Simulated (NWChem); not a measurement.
```tsv
	SMILES	formula	geometry optimised at
A	[F][AlH][I]	AlHIF	PBE0/def2-SVP
B	[I][AlH][I]	AlHI2	PBE0/def2-SVP
C	[AlH2][I]	AlH2I	PBE0/def2-SVP
D	[I][AlH][Cl]	AlHICl	PBE0/def2-SVP
```

**Question.** Rank by static isotropic polarisability, lowest first, as NWChem gives it at PBE/def2-SVPD; def2 core potentials past Kr.

**Answer.** A (63.4 bohr³), C (68.2 bohr³), D (78.9 bohr³), B (103.8 bohr³)
